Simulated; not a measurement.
All-electron atom: Ag V in [Kr] 4d7. Calculated with a radial shooting solver on a logarithmic mesh with Libxc functionals: Dirac Kohn-Sham, Wu-Cohen GGA, spin-unpolarised, spherical densities, finite nucleus; open shells fill j = l - 1/2 first; Fermi nuclear charge, rms radius 4.5454 fm.

Unscreened Slater integrals over Kohn-Sham orbitals (cm^-1). Large and small components are both included.

integral          value
F0(4d5/2,4d5/2)  164690
F2(4d5/2,4d5/2)   83401
F4(4d5/2,4d5/2)   55043
F0(4d5/2,4d3/2)  165470
F2(4d5/2,4d3/2)   83773
G2(4d5/2,4d3/2)   83724
G4(4d5/2,4d3/2)   55260
F0(4d5/2,4p3/2)  179870
F2(4d5/2,4p3/2)   90532
G1(4d5/2,4p3/2)  114660
G3(4d5/2,4p3/2)   70582
F0(4d5/2,4p1/2)  181870
G3(4d5/2,4p1/2)   70133
F0(4d3/2,4d3/2)  166260
F2(4d3/2,4d3/2)   84163
F0(4d3/2,4p3/2)  180900
F2(4d3/2,4p3/2)   91256
G1(4d3/2,4p3/2)  115760
G3(4d3/2,4p3/2)   71287
F0(4d3/2,4p1/2)  182950
G1(4d3/2,4p1/2)  115410
F0(4p3/2,4p3/2)  200230
F2(4p3/2,4p3/2)  105220
F0(4p3/2,4p1/2)  203060
G2(4p3/2,4p1/2)  106380
F0(4p1/2,4p1/2)  206060

The run behind this took 0.11 s of wall time on one thread (processor not recorded).
